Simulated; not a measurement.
Task: Coulomb parameter of the 4d shell of the rhodium ion Rh+ in the model configuration [Kr] 4d7 5p1, as a second difference U = [E(n + 1) + E(n - 1) - 2 E(n)] / (1)^2 with all orbitals relaxed. "Bare": the charge of the atom changes with n. "Screened": the 5p shell takes up the change at fixed total charge, which measures U(4d,4d) + U(5p,5p) - 2 U(4d,5p). Method: scalar-relativistic Kohn-Sham, LDA (Slater exchange, Perdew-Wang correlation), spin-unpolarised, spherical densities, finite nucleus; Fermi nuclear charge, rms radius 4.4945 fm; computed with a radial shooting solver on a logarithmic mesh with Libxc functionals. Estimate both.

Result: U(bare) = 11.546 eV, U(screened by 5p) = 2.868 eV, against the Slater integral F0(4d,4d) = 16.852 eV with frozen orbitals.

Time and hardware: 5 timed runs behind this took 0.1 to 0.11 s of wall time each (median 0.11 s), on one thread (processor not recorded).
